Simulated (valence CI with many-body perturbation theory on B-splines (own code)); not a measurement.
**Forbidden lines of Fr LXXIII**

Computed by valence CI with perturbative core correlation (CI+MBPT): five valence electrons over a frozen Dirac-Fock core [Ne], radial functions for each j: 11 s, 11 p, 10 d, 8 f, 5 g, 2 h, with the one-electron correlation potential Σ1 (screened to all orders), the two-electron term Σ2, the three-electron term Σ3, Breit, model QED; selected single and double excitations, second order for the rest, scaled by the run's own slope (own B-spline code, finite nucleus).

The last digits are not significant, and no measured levels were compared; by estimate large intervals hold to a few tenths of a per cent, small ones and those within an open d or f shell to about a per cent. Among the levels kept, up to 3300 cm⁻¹ of a level comes from second order outside the variational space, and about a tenth of that is noise between levels of different J, which matters for small intervals.

Lines 1 to 30 of 30 in falling wavelength, among levels below 2434.9 eV, chosen from the decays that carry over 1 % of a level's rate. Wavelengths and rates use the calculated energies. Electric multipoles are in the length gauge, E1 and E2 with the static RPA response of the core. Weak lines are less certain than strong ones. Lines between different terms over intervals too small for the method are left out, as are lines whose strength nearly cancels.

Levels are named by their leading jj configuration (3d3/2^4 stands for four electrons in 3d with j = 3/2), which in mixed levels can hold well under half, so a name can repeat and another be missing. Letters in brackets count levels of one name in rising energy.

| λ vac (Å) | Upper | Lower | Type | A (s⁻¹) | Branch % |
| --- | --- | --- | --- | --- | --- |
| 71.71 | (3s^2 3p1/2 3p3/2 3d5/2) J=9/2 | (3s^2 3p1/2 3p3/2 3d3/2) J=7/2 | M1 | 2.95e+07 | 25.4 |
| 16.77 | (3s^2 3p3/2^2 3d5/2) J=7/2 | (3s^2 3p1/2 3p3/2 3d5/2) J=7/2 [b] | M1 | 3.78e+08 | 1.8 |
| 16.73 | (3s^2 3p3/2^2 3d5/2) J=9/2 | (3s^2 3p1/2 3p3/2 3d5/2) J=7/2 [b] | M1 | 1.16e+09 | 9.6 |
| 16.66 | (3s^2 3p1/2 3p3/2 3d5/2) J=7/2 [a] | (3s^2 3p1/2^2 3d5/2) J=5/2 | M1 | 2.40e+09 | 51.2 |
| 16.32 | (3s^2 3p1/2 3p3/2 3d5/2) J=9/2 | (3s^2 3p1/2^2 3d5/2) J=5/2 | E2 | 8.65e+07 | 74.5 |
| 16.29 | (3s^2 3p1/2 3p3/2 3d3/2) J=5/2 [a] | (3s^2 3p1/2^2 3d3/2) J=3/2 | M1 | 1.32e+09 | 8.6 |
| 16.23 | (3s^2 3p3/2^2 3d5/2) J=7/2 | (3s^2 3p1/2 3p3/2 3d5/2) J=5/2 [a] | M1 | 2.01e+09 | 9.5 |
| 16.20 | (3s^2 3p1/2 3p3/2^2) J=3/2 | (3s^2 3p1/2^2 3p3/2) J=3/2 | M1 | 4.11e+09 | 98.6 |
| 16.20 | (3s^2 3p1/2 3p3/2^2) J=3/2 | (3s^2 3p1/2^2 3p3/2) J=3/2 | E2 | 4.82e+07 | 1.2 |
| 16.19 | (3s^2 3p1/2 3p3/2 3d3/2) J=1/2 [a] | (3s^2 3p1/2^2 3d3/2) J=3/2 | M1 | 2.62e+09 | 12.5 |
| 16.16 | (3s^2 3p3/2^2 3d5/2) J=5/2 [a] | (3s^2 3p1/2 3p3/2 3d5/2) J=3/2 [b] | M1 | 1.49e+09 | 11.2 |
| 16.15 | (3s^2 3p3/2^3) J=3/2 | (3s^2 3p1/2 3p3/2^2) J=1/2 | M1 | 1.03e+09 | 4.3 |
| 16.11 | (3s^2 3p3/2^2 3d5/2) J=7/2 | (3s^2 3p1/2 3p3/2 3d5/2) J=9/2 | M1 | 4.84e+08 | 2.3 |
| 16.07 | (3s^2 3p3/2^2 3d5/2) J=9/2 | (3s^2 3p1/2 3p3/2 3d5/2) J=9/2 | M1 | 1.72e+09 | 14.2 |
| 15.98 | (3s^2 3p1/2 3p3/2 3d3/2) J=7/2 | (3s^2 3p1/2^2 3d3/2) J=3/2 | E2 | 1.03e+08 | 3.1 |
| 15.92 | (3s^2 3p1/2 3p3/2^2) J=5/2 | (3s^2 3p1/2^2 3p3/2) J=3/2 | M1 | 6.92e+08 | 27.4 |
| 15.92 | (3s^2 3p1/2 3p3/2^2) J=5/2 | (3s^2 3p1/2^2 3p3/2) J=3/2 | E2 | 1.76e+08 | 7.0 |
| 15.83 | (3s^2 3p3/2^2 3d5/2) J=1/2 | (3s^2 3p1/2 3p3/2 3d5/2) J=3/2 [a] | M1 | 3.80e+09 | 1.2 |
| 15.79 | (3s^2 3p3/2^2 3d5/2) J=7/2 | (3s^2 3p1/2 3p3/2 3d5/2) J=7/2 [a] | M1 | 1.33e+09 | 6.3 |
| 15.76 | (3s^2 3p3/2^2 3d5/2) J=9/2 | (3s^2 3p1/2 3p3/2 3d5/2) J=7/2 [a] | M1 | 1.35e+09 | 11.1 |
| 15.75 | (3s^2 3p3/2^3) J=3/2 | (3s^2 3p1/2 3p3/2^2) J=5/2 | M1 | 1.10e+09 | 4.6 |
| 15.75 | (3s^2 3p3/2^3) J=3/2 | (3s^2 3p1/2 3p3/2^2) J=5/2 | E2 | 2.84e+08 | 1.2 |
| 15.53 | (3s^2 3p1/2 3p3/2^2) J=1/2 | (3s^2 3p1/2^2 3p3/2) J=3/2 | M1 | 2.22e+09 | 91.1 |
| 15.53 | (3s^2 3p1/2 3p3/2^2) J=1/2 | (3s^2 3p1/2^2 3p3/2) J=3/2 | E2 | 1.41e+08 | 5.8 |
| 15.48 | (3s^2 3p3/2^3) J=3/2 | (3s^2 3p1/2 3p3/2^2) J=3/2 | M1 | 4.44e+09 | 18.5 |
| 15.44 | (3s^2 3p3/2^2 3d5/2) J=5/2 [a] | (3s^2 3p1/2 3p3/2 3d5/2) J=5/2 [a] | M1 | 3.00e+08 | 2.2 |
| 15.36 | (3s^2 3p3/2^2 3d5/2) J=5/2 [a] | (3s^2 3p1/2 3p3/2 3d5/2) J=3/2 [a] | M1 | 3.90e+08 | 2.9 |
| 15.33 | (3s^2 3p3/2^2 3d5/2) J=5/2 [a] | (3s^2 3p1/2 3p3/2 3d5/2) J=9/2 | E2 | 1.39e+08 | 1.0 |
| 15.05 | (3s^2 3p3/2^2 3d5/2) J=5/2 [a] | (3s^2 3p1/2 3p3/2 3d5/2) J=7/2 [a] | M1 | 2.37e+09 | 17.8 |
| 9.574 | (3s 3p1/2^2 3d3/2^2) J=5/2 | (3s^2 3p1/2^2 3d3/2) J=3/2 | E2 | 1.66e+09 | 1.3 |

Cost: the calculation behind this took 2.7 min of wall time on one thread of Arm Neoverse V1. The host was shared, so the time is rough.
